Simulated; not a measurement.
Species: Dy+. Configuration: [Xe] 4f10 6s1.

All-electron calculation, non-relativistic Kohn-Sham, BLYP, spin-polarised, spherical densities, point nucleus; open shells are filled with parallel spins first (spin-orbit coupling, left out, can overturn this in heavy ions); relativity is left out, which matters for an element this heavy. Program: a radial shooting solver on a logarithmic mesh with Libxc functionals.

Energy parts (hartree):
part                       energy
total                 -11645.2969
kinetic                11642.3514
electron-nucleus      -27657.8792
Hartree                 4623.2967
exchange-correlation    -253.0657

Orbitals (lengths in bohr, moments of r in powers of bohr):
orbital  occ.  eigenvalue (hartree)      <r^2>
1s up       1             -1845.205  0.0007056
1s down     1             -1845.205  0.0007056
2s up       1             -295.7861    0.01118
2s down     1             -295.7835    0.01118
2p up       3             -281.9031   0.008305
2p down     3             -281.9016   0.008305
3s up       1             -65.59562    0.07192
3s down     1             -65.52392    0.07185
3p up       3             -59.35682    0.06715
3p down     3             -59.29151    0.06706
3d up       5             -47.72378    0.05332
3d down     5             -47.67667    0.05323
4s up       1             -12.85146     0.3617
4s down     1             -12.72120     0.3620
4p up       3             -10.38166     0.3809
4p down     3             -10.25222     0.3814
4d up       5              -5.95950     0.4330
4d down     5              -5.83186     0.4345
4f up       7              -0.52219     0.8881
4f down     3              -0.40988     0.9762
5s up       1              -1.78491      2.199
5s down     1              -1.73205      2.242
5p up       3              -1.13425      2.867
5p down     3              -1.09243      2.934
6s up       1              -0.31416      17.05
6s down     0              -0.28961      17.33

The highest occupied level is 6s up at -8.549 eV. The spin density at the nucleus is 8.354 e/bohr^3 (1s 0.024, 2s -0.257, 3s -2.903, 4s 0.915, 5s 2.342, 6s 8.233). For comparison, the ionisation energy in NIST's Atomic Spectra Database is 11.65 eV (semi-empirical). In exact Kohn-Sham theory the highest level is minus the ionisation energy, but local and semilocal functionals leave it too shallow, through self-interaction and a potential that decays too fast; potentials with the right tail come closer.

Cost: the run behind this took 0.23 s of wall time on one thread (processor not recorded).
